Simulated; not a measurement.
The input:
Input:
```yaml
crystal:
  periodic: [false, false, false]
  atoms:
    - {symbol: S, position_ang: [-0.89880885, 0.02604772, 0.48959929]}
    - {symbol: S, position_ang: [0.89707958, 0.07839641, -0.48718121]}
    - {symbol: H, position_ang: [-1.52188329, -0.85435140, -0.30564322]}
    - {symbol: H, position_ang: [1.54955162, -0.81675470, 0.26695388]}
basis:
  gaussian:
    orbitals: pc-1.json
magnetization: {spin_polarized: false}
correlation: {method: mp2}
```
The basis file holds pc-1 in the JSON format of the Basis Set Exchange.

Question: What does this run give for the number of basis functions, total energy, MP2 correlation energy?

Answer: 
| Property | Value |
|---|---|
| number of basis functions | 46 |
| total energy | -796.4539 Eh |
| MP2 correlation energy | -0.2632 Eh |
